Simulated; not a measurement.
Values are calculated unless marked as measured or tabulated.
Correlation energies from several functionals, in hartree. Species: Sn9+ [Kr] 4d5; Ce4+ [Xe]; Ca [Ar] 4s2; Rn79+ [He] 2s2 2p3; As [Ar] 3d10 4s2 4p3. Code: a radial shooting solver on a logarithmic mesh with Libxc functionals. Model: non-relativistic Kohn-Sham, PBE, spin-polarised, spherical densities, point nucleus. Every spin shell is full or empty, so the densities are truly spherical. Functionals are evaluated on that one density, not self-consistently.

functional     Sn9+     Ce4+        Ca     Rn79+       As
PW92        -4.1797  -5.4023   -1.5764  -0.94943  -2.9270
Wigner      -2.1426  -2.9147   -1.0191  -0.30187  -1.6709
Chachiyo    -4.1230  -5.3361   -1.5489  -0.92460  -2.8820
PBE         -2.2462  -3.0244  -0.77391  -0.23062  -1.5581
LYP         -2.1380  -2.8308  -0.83229  -0.29721  -1.5567
AM05        -3.8946  -5.0455   -1.4325  -0.85195  -2.7020
revTPSS     -2.2721  -3.0583  -0.79925  -0.24060  -1.5859
r2SCAN      -2.2398  -3.0349  -0.78040  -0.24577  -1.5802
B95         -2.8105  -3.7475  -0.91181  -0.44748  -1.8590
Tao-Mo      -2.1676  -2.9290  -0.71722  -0.20490  -1.4861

Timing: 5 timed runs behind this took 0.14 to 0.32 s of wall time each (median 0.29 s), on one thread (processor not recorded).
